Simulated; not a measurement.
CH6AlFGeO (`C[O][GeH]([F])[AlH2]`). The species carries charge 0 and has multiplicity 1.

Cartesian coordinates in Å:
```
C -0.1909 1.6936 -1.2351
O 0.0701 0.9273 -0.0790
Ge -0.0531 -0.8440 -0.1392
F -1.7409 -1.2087 -0.4649
Al 0.5529 -1.5307 2.1845
H 0.3696 1.3265 -2.1047
H 0.1178 2.7229 -1.0379
H -1.2572 1.6911 -1.4842
H 0.6461 -1.3203 -1.4380
H 2.0404 -1.9834 2.4877
H -0.5549 -1.4745 3.3107
```

(1) List the harmonic frequencies (cm⁻¹, unscaled) at PBE0-D4/def2-TZVP. (Estimate.)

(2) Is this a minimum?

(3) Give the ideal-gas thermochemistry at 298.15 K and 1 bar (rigid rotor, harmonic oscillator; point group C1, symmetry number 1).

(4) And at 400, 500, 600, 800 and 1000 K?

(5) Rotational constants (cm⁻¹)?

## Answers

(1) The program gave: 50, 67, 73, 98, 125, 227, 268, 333, 421, 554, 626, 660, 706, 739, 772, 1111, 1175, 1197, 1473, 1488, 1499, 1930, 1954, 2086, 3005, 3073, 3109.

(2) Yes, all 27 modes are real.

(3) Zero-point energy 172.4 kJ/mol; H(298) − E = 198.9 kJ/mol; entropy 404.0 J/(mol·K), of which translation 171.6, rotation 117.1, vibration 115.3; G(298) − E = 78.5 kJ/mol. Modes under 100 cm⁻¹ are hindered rotations or soft bends, so the harmonic entropy is rough.

(4) 
```csv
T (K),H − E (kJ/mol),S (J/mol/K),G − E (kJ/mol)
400,212.9,444.3,35.2
500,228.4,478.8,-11.0
600,245.3,509.6,-60.4
800,282.6,563.0,-167.9
1000,323.2,608.3,-285.1
```

(5) 0.1316, 0.05565, 0.04451.

Wall times of runs on this molecule (11 atoms): PBE0-D4/def2-TZVP relaxation, 55 s; PBE0-D4/def2-TZVP vibrational analysis, 2.1 min. They ran on 4 threads of Intel Xeon 6975P-C. The hosts were shared with other jobs. The program was a development build.
